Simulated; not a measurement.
Neutral tennessine, 117 electrons, occupied as [Rn] 5f14 6d10 7s2 7p5 (a chosen configuration; the ground configuration is not known). All-electron calculation, scalar-relativistic Kohn-Sham, BLYP, spin-polarised, spherical densities, point nucleus; open shells are filled with parallel spins first (spin-orbit coupling, left out, can overturn this in heavy ions). Program: a radial shooting solver on a logarithmic mesh with Libxc functionals.

Local quantities along the radius. ELF = 1/(1 + alpha^2) is the electron localisation function; alpha = (tau - tau_W)/tau_unif compares the Pauli kinetic energy density with that of the uniform gas (summed over spins). tau is taken from the large components.

```
   r/bohr * ELF (the largest magnitude, 1, reaches the edge; | marks zero)
0.0006946 |                                                      *
0.0008086 |                                                      *
0.0009489 |                                                      *
 0.001114 |                                                      *
 0.001307 |                                                      *
 0.001533 |                                                      *
   0.0018 |                                                      *
 0.002112 |                                                      *
 0.002458 |                                                      *
 0.002885 |                                                      *
 0.003386 |                                                     *
 0.003973 |                                                     *
 0.004662 |                                                    *
 0.005471 |                                                  *
 0.006421 |                                             *
 0.007475 |                                     *
 0.008772 |                           *
  0.01029 |                    *
  0.01208 |                 *
  0.01418 |                   *
  0.01664 |                         *
  0.01952 |                                 *
  0.02273 |                                       *
  0.02667 |                                         *
   0.0313 |                                       *
  0.03673 |                                 *
   0.0431 |                        *
  0.05058 |                  *
  0.05936 |                     *
   0.0691 |                              *
  0.08109 |                                    *
  0.09516 |                                    *
   0.1117 |                            *
    0.131 |                   *
   0.1538 |                    *
   0.1805 |                               *
   0.2101 |                                     *
   0.2465 |                                   *
   0.2893 |                       *
   0.3395 |               *
   0.3984 |                        *
   0.4676 |                                  *
   0.5487 |                                 *
   0.6388 |                            *
   0.7496 |                       *
   0.8797 |                         *
    1.032 |                             *
    1.211 |                              *
    1.422 |                           *
    1.668 |                        *
    1.942 |                        *
    2.279 |                          *
    2.675 |                             *
    3.139 |                               *
    3.683 |                             *
    4.322 |                       *
    5.072 |             *
    5.905 |     *
    6.929 |*
    8.132 *
    9.543 *
```

On this mesh the ELF has minima near r = 0.012, 0.051, 0.13, 0.34, 0.75, 1.9 bohr, which separate the shells, and maxima near 0.027 (0.76), 0.081 (0.68), 0.21 (0.69), 0.47 (0.63), 1.2 (0.56), 3.1 (0.58).

The calculation behind this took 0.44 s of wall time on one thread (processor not recorded).
